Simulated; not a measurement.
Methoxycarbonyl anion (CH3O-C=O, an isomer of acetate), C2H3O2, charge -1, singlet, geometry from GFN2-xTB (a gas-phase anion, which may not be bound at this level).

The program was given this input:
Input:
```yaml
crystal:
  periodic: [false, false, false]
  atoms:
    - {symbol: C, position_ang: [-1.15412904, -0.13368505, -0.00475851]}
    - {symbol: O, position_ang: [-0.72670803, -1.11946687, 0.60148897]}
    - {symbol: O, position_ang: [0.00963198, 0.80173294, -0.46742437]}
    - {symbol: C, position_ang: [1.28691312, 0.41218812, -0.14832584]}
    - {symbol: H, position_ang: [1.79443639, 1.15884469, 0.49102832]}
    - {symbol: H, position_ang: [1.24026991, -0.54555805, 0.40753573]}
    - {symbol: H, position_ang: [1.90519756, 0.25756633, -1.05257476]}
basis:
  gaussian:
    orbitals: def2-QZVP.json
hamiltonian:
  xc: pbe
total_charge: -1
```
The basis file holds def2-QZVP in the JSON format of the Basis Set Exchange.

Task: What does this run give for the total energy, number of basis functions?

Result: 
| Quantity | Result |
|---|---|
| total energy | -228.295659 Ha |
| number of basis functions | 318 |

A gas-phase anion may not be bound at this level; its values then depend on the basis.
